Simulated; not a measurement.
Reactions of BFGeH5NO, SMILES `N[BH][GeH]([OH])[F]`.

Computed with an electronic-structure code on PBE0-D4/def2-TZVP structures; ΔE is electronic, products minus reactants. CBS: MP2 limit from def2 TZ/QZ plus the TZ coupled-cluster correction, frozen cores. This one scheme is used for every species. DFT in def2-TZVPP. For Ge, Se outer-core shells are correlated without core-valence functions, which leaves a few kJ/mol of doubt a bond. Scalar relativity is left out up to krypton. One conformer a species, not always the lowest.

| reaction | B2PLYP (kJ/mol) | r2SCAN-D4 (kJ/mol) | MP2/CBS(def2) (kJ/mol) | ωB97M-V (kJ/mol) |
| --- | --- | --- | --- | --- |
| `N[BH][GeH]([OH])[F]` + `C=C[SiH2]S` → `C=C[SiH2]BN` + `[OH][GeH]([F])[SH]` | 32 | 31 | 39 | 35 |
| `N[BH][GeH]([OH])[F]` + H₂Se → `NB[SeH]` + `[OH][GeH2][F]` | -55 | -55 | -61 | -52 |
| `N[BH][GeH]([OH])[F]` + H–F → `NBF` + `[OH][GeH2][F]` | -137 | -133 | -122 | -133 |
| `N[BH][GeH]([OH])[F]` + `CC(=N)Cl` → `N=C(Cl)BN` + `[CH3][GeH]([OH])[F]` | -37 | -35 | -39 | -35 |
| `N[BH][GeH]([OH])[F]` + `OCF` → `NBOCF` + `[OH][GeH2][F]` | -111 | -106 | -106 | -108 |
| `N[BH][GeH]([OH])[F]` + `C=C([SiH3])CCl` → `[OH][GeH]([F])[CH2]Cl` + `C=C([SiH3])BN` | -27 | -26 | -28 | -26 |
| `N[BH][GeH]([OH])[F]` + `[SiH3][Al]([Cl])[Cl]` → `N[BH][Al]([Cl])[Cl]` + `[OH][GeH]([F])[SiH3]` | 17 | 19 | 20 | 15 |
| `N[BH][GeH]([OH])[F]` + `NC[SiH3]` → `[OH][GeH]([F])[SiH3]` + `NBCN` | -12 | -14 | -7 | -11 |
| `N[BH][GeH]([OH])[F]` + `N=CO` → `[OH][GeH]([OH])[F]` + `N=CBN` | -47 | -36 | -53 | -42 |
| `N[BH][GeH]([OH])[F]` + `CN[SiH3]` → `CNBN` + `[OH][GeH]([F])[SiH3]` | -60 | -64 | -53 | -58 |

(1) Give the CCSD(T)/CBS values in the same order. (An estimate is asked.)

Largest T1 diagnostic: 0.014, for `N=CO`.

Results:

(1) The program gave: 36, -53, -122, -37, -103, -26, 20, -9, -50, -56 kJ/mol.

Wall-clock times of runs on species here (2 to 13 atoms): PBE0-D4/def2-TZVPP single point (27 runs), 0.15 to 7 s each on 2 to 4 threads; B97M-V/def2-TZVPP single point (22 runs), 0.45 to 20 s each on 2 to 4 threads; PBE0-D4/def2-TZVP relaxation (27 runs), 0.76 to 65 s each on 2 to 4 threads; CCSD(T)/def2-TZVPP single point (27 runs), 0.25 s to 4 min each on 2 to 4 threads, plus one NVIDIA H100 GPU for one of the runs. They ran on various AMD EPYC, Arm Neoverse and Intel Xeon processors (where recorded). Some hosts and some GPUs were shared with other jobs. The program was a development build.
